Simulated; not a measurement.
Gas-phase electronic energies from the program, PBE0-D4/def2-TZVP geometries. CCSD(T)/CBS adds triple-zeta CCSD(T) − MP2 to the extrapolated MP2 energy (def2 sets, frozen cores). This one scheme is used for every species. DFT in def2-TZVPP.

Consider the silylene formation by 1,1-elimination: `C#C[SiH](F)F` → `F[Si]F` + `C#C`.

| level | ΔE (kJ/mol) |
| --- | --- |
| PBE0 | 183.6 |
| r2SCANh | 201.1 |
| CCSD/def2-SVP | 169.7 |
| SCS-MP2/def2-QZVPP | 193.1 |

What does CCSD(T)/CBS give? (An estimate is asked.)

The program gave: +185.0 kJ/mol. The listed levels differ from it by -1.4, 16.1, -15.3, 8.1 kJ/mol.

Largest T1 diagnostic among the species: 0.015.

From PBE to PBE0 (25 % exact exchange), in def2-TZVPP and without D4, ΔE moves by +18.2 kJ/mol. At CCSD(T), def2-SVP lies −14.9 kJ/mol from the extrapolated value and def2-TZVPP −2.9 kJ/mol.

CCSD(T)/CBS has its own doubt, a few kJ/mol and more with outer-core shells, so smaller differences from it don't rank the levels.

Wall-clock times of runs on species here (3 to 7 atoms): CCSD(T)/def2-SVP single point (3 runs), 0.25 to 1.9 s each; MP2/def2-QZVPP single point, 16 s. They ran on 2 threads (processor not recorded). The program was a development build.
